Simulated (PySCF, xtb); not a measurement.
C4H8OSi, SMILES OCCC#C[SiH3].

GFN2-xTB in xtb at its own geometry gives an orbital gap of 5.28 eV and a dipole moment of 1.68 D.

Coordinates come from a PBE0-D3(BJ)/def2-SVP optimisation. This is a generated structure with no PubChem entry under its InChIKey; it may be hypothetical. Other conformers were not sampled.

**Question.** What does PBE/def2-TZVP (PySCF) give? (Estimate from the structure and the level; the computed values follow.)

**Answer.** gap 5.47 eV (levels -6.38 and -0.90 eV), dipole 1.56 D.
